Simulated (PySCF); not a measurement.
## Sg(95+): ionisation energy

Sg(95+) [Ne] 3s1 [3s1/2^1, M_J = 1/2] → Sg(96+) [Ne], as a difference of total energies. All numbers are calculated (PySCF 2.14, the two-component X2C-1e Hamiltonian, in an uncontracted even-tempered set (17 s from 46 bohr⁻², ratio 2.4; 15 p from 60 bohr⁻², ratio 2.4; 4 d from 190 bohr⁻², ratio 2.6; 4 f from 280 bohr⁻², ratio 2.6)). Correlated levels: 1s2 frozen; the 50 highest virtual spinors dropped. "Screened" scales the spin-orbit matrix elements by Boettger's factors to mimic the two-electron term; Breit and QED terms are absent.

```
                    method  ionisation energy (eV)
           GHF (spin-free)                 17566.8
          GMP2 (spin-free)                 17567.8
 GHF (screened spin-orbit)                 17559.5
GMP2 (screened spin-orbit)                 17560.5
```

Breit and QED terms and the two-electron picture change are absent.

For comparison: 17500 ± 400 eV (theoretical estimate listed by NIST; NIST Atomic Spectra Database, ionization energies).
